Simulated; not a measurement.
Results of a calculation; reference values are marked as such.
Excited configurations of Rn IV: one electron is placed in a higher orbital outside [Hg] 6p2. The ground configuration is [Hg] 6p3. Level of theory: Dirac Kohn-Sham, PBEsol, spin-unpolarised, spherical densities, finite nucleus; open shells fill j = l - 1/2 first; Fermi nuclear charge, rms radius 5.6915 fm (a radial shooting solver on a logarithmic mesh with Libxc functionals). Excitation = E - E(ground); binding = E(ion) - E, where the ion is the core of charge +4; n* = 4/sqrt(2 binding) in atomic units, and the quantum defect is n - n*.

| outer orbital | excitation (eV) | binding (eV) | n* | eigenvalue (eV) | <r> (bohr) |
|---|---|---|---|---|---|
| 5f5/2 | 18.529 | 19.247 | 3.363 | -14.743 | 2.465 |
| 6d3/2 | 14.772 | 23.003 | 3.076 | -19.464 | 3.008 |
| 6f5/2 | 26.137 | 11.639 | 4.325 | -9.985 | 5.597 |
| 7s1/2 | 15.261 | 22.514 | 3.110 | -19.920 | 3.755 |
| 7p1/2 | 18.925 | 18.850 | 3.398 | -16.643 | 4.267 |
| 7d3/2 | 24.929 | 12.847 | 4.116 | -11.289 | 5.854 |
| 7f5/2 | 29.940 | 7.836 | 5.271 | -6.842 | 9.114 |

The Delta-SCF ionisation energy is 37.776 eV (NIST Atomic Spectra Database: 37 eV, theoretical). Self-interaction in the functional shifts the binding energies and quantum defects, so they are the method's values and not measured ones. Spin polarisation and multiplet splitting are left out, so open shells lie too high by an amount that depends on their filling.

Beside tabulated values, note that spin-unpolarised runs miss the spin-polarisation part of the exchange energy of open shells.

Timing: 9 timed runs behind this needed 0.21 to 0.24 s of wall time each (median 0.24 s), on one thread (processor not recorded).
